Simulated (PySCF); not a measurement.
## `C[BH2-][As@H+](C)C(C)(C)CC`, C₇H₂₀AsB

Molfile (atoms numbered from 1):
```
C7H20AsB
     RDKit          3D

 29 28  0  0  0  0  0  0  0  0999 V2000
    3.2412    1.0790   -1.0031 C   0  0  0  0  0  0  0  0  0  0  0  0
    1.6355    1.2109   -1.2300 B   0  0  0  0  0  0  0  0  0  0  0  0
    0.7826   -0.1623    0.1065 As  0  0  2  0  0  4  0  0  0  0  0  0
    1.4759   -1.9663   -0.1627 C   0  0  0  0  0  0  0  0  0  0  0  0
   -1.2032   -0.4069    0.2107 C   0  0  0  0  0  0  0  0  0  0  0  0
   -1.6186   -1.1691   -1.0449 C   0  0  0  0  0  0  0  0  0  0  0  0
   -1.6075   -1.1833    1.4556 C   0  0  0  0  0  0  0  0  0  0  0  0
   -1.8488    0.9824    0.1699 C   0  0  0  0  0  0  0  0  0  0  0  0
   -1.4314    1.8990    1.3140 C   0  0  0  0  0  0  0  0  0  0  0  0
    3.5263    1.2978    0.0297 H   0  0  0  0  0  0  0  0  0  0  0  0
    3.7872    1.7762   -1.6349 H   0  0  0  0  0  0  0  0  0  0  0  0
    3.6154    0.0804   -1.2398 H   0  0  0  0  0  0  0  0  0  0  0  0
    1.2385    0.7869   -2.2801 H   0  0  0  0  0  0  0  0  0  0  0  0
    1.1771    2.2773   -0.9599 H   0  0  0  0  0  0  0  0  0  0  0  0
    1.0931   -0.0776    1.5699 H   0  0  0  0  0  0  0  0  0  0  0  0
    1.3639   -2.2382   -1.2134 H   0  0  0  0  0  0  0  0  0  0  0  0
    2.5412   -1.9653    0.0731 H   0  0  0  0  0  0  0  0  0  0  0  0
    0.9794   -2.7080    0.4618 H   0  0  0  0  0  0  0  0  0  0  0  0
   -1.2306   -2.1887   -1.0302 H   0  0  0  0  0  0  0  0  0  0  0  0
   -2.7048   -1.2219   -1.1289 H   0  0  0  0  0  0  0  0  0  0  0  0
   -1.2296   -0.6632   -1.9329 H   0  0  0  0  0  0  0  0  0  0  0  0
   -2.6936   -1.2641    1.5204 H   0  0  0  0  0  0  0  0  0  0  0  0
   -1.2438   -0.6935    2.3587 H   0  0  0  0  0  0  0  0  0  0  0  0
   -1.1982   -2.1937    1.4289 H   0  0  0  0  0  0  0  0  0  0  0  0
   -2.9388    0.8754    0.1680 H   0  0  0  0  0  0  0  0  0  0  0  0
   -1.5544    1.4559   -0.7747 H   0  0  0  0  0  0  0  0  0  0  0  0
   -1.7548    1.5105    2.2774 H   0  0  0  0  0  0  0  0  0  0  0  0
   -1.8757    2.8832    1.1814 H   0  0  0  0  0  0  0  0  0  0  0  0
   -0.3433    2.0153    1.3202 H   0  0  0  0  0  0  0  0  0  0  0  0
  1  2  1  0
  2  3  1  0
  3  4  1  0
  3  5  1  0
  5  6  1  0
  5  7  1  0
  5  8  1  0
  8  9  1  0
  1 10  1  0
  1 11  1  0
  1 12  1  0
  2 13  1  0
  2 14  1  0
  3 15  1  1
  4 16  1  0
  4 17  1  0
  4 18  1  0
  6 19  1  0
  6 20  1  0
  6 21  1  0
  7 22  1  0
  7 23  1  0
  7 24  1  0
  8 25  1  0
  8 26  1  0
  9 27  1  0
  9 28  1  0
  9 29  1  0
M  CHG  2   2  -1   3   1
M  END
```

Level of theory: PySCF, GIAO B97-2/pcSseg-1 magnetisability, rotational g tensor and spin-rotation constants, non-relativistic, gas phase. Geometry: GFN2-xTB.

The calculation is non-relativistic, which matters for the atoms heavier than Zn.

Question: Give the nuclear spin-rotation constants along the inertial axes (H = +C I·J) beside the isotropic shieldings.

Answer: Rotational constants 1.5986, 0.8604, 0.7004 GHz. A star marks the isotopologue with that one atom substituted, in its own axes.
| atom | isotope | Caa (kHz) | Cbb (kHz) | Ccc (kHz) | mean (kHz) | σ (ppm) |
| --- | --- | --- | --- | --- | --- | --- |
| B2 | 11B | 0.218 | 0.129 | 0.102 | 0.150 | 130.7 |
| As3 | 75As | 2.425 | 1.468 | 1.205 | 1.699 | 1301.9 |
| H10 | 1H | -0.171 | -0.091 | 0.002 | -0.087 | 32.0 |
| H11 | 1H | -0.070 | -0.060 | -0.061 | -0.064 | 31.4 |
| H12 | 1H | -0.149 | -0.001 | -0.081 | -0.077 | 32.0 |
| H13 | 1H | -0.150 | -0.066 | 0.009 | -0.069 | 29.9 |
| H14 | 1H | -0.129 | 0.018 | -0.067 | -0.059 | 29.9 |
| H15 | 1H | -0.160 | -0.089 | 0.030 | -0.073 | 27.7 |
| H16 | 1H | -0.176 | -0.080 | -0.005 | -0.087 | 30.8 |
| H17 | 1H | -0.027 | -0.091 | -0.057 | -0.058 | 30.4 |
| H18 | 1H | -0.091 | -0.051 | -0.065 | -0.069 | 30.6 |
| H19 | 1H | -0.174 | 0.013 | -0.076 | -0.079 | 30.7 |
| H20 | 1H | 0.011 | -0.102 | -0.065 | -0.052 | 30.8 |
| H21 | 1H | -0.101 | -0.078 | -0.028 | -0.069 | 30.2 |
| H22 | 1H | 0.026 | -0.101 | -0.075 | -0.050 | 30.9 |
| H23 | 1H | -0.171 | -0.070 | -0.004 | -0.082 | 30.2 |
| H24 | 1H | -0.168 | 0.016 | -0.079 | -0.077 | 30.4 |
| H25 | 1H | 0.029 | -0.095 | -0.075 | -0.047 | 30.6 |
| H26 | 1H | -0.114 | -0.074 | -0.016 | -0.068 | 29.7 |
| H27 | 1H | -0.108 | -0.087 | -0.022 | -0.072 | 30.7 |
| H28 | 1H | -0.164 | 0.006 | -0.071 | -0.076 | 30.6 |
| H29 | 1H | 0.004 | -0.087 | -0.071 | -0.051 | 30.7 |
| C1 | 13C* | 0.199 | 0.093 | 0.075 | 0.122 | 188.3 |
| C4 | 13C* | 0.196 | 0.105 | 0.076 | 0.126 | 184.3 |
| C5 | 13C* | 0.260 | 0.160 | 0.138 | 0.186 | 142.1 |
| C6 | 13C* | 0.285 | 0.134 | 0.099 | 0.172 | 157.8 |
| C7 | 13C* | 0.234 | 0.154 | 0.101 | 0.163 | 158.8 |
| C8 | 13C* | 0.280 | 0.134 | 0.132 | 0.182 | 148.2 |
| C9 | 13C* | 0.217 | 0.120 | 0.095 | 0.144 | 171.6 |

For the geometry as given, no vibrational averaging.

Cost: the PySCF run behind this (29 atoms in its input) needed 2.8 min of wall time on one thread of Arm Neoverse N1, with a peak memory of 1.6 GiB. The host was shared with other jobs.
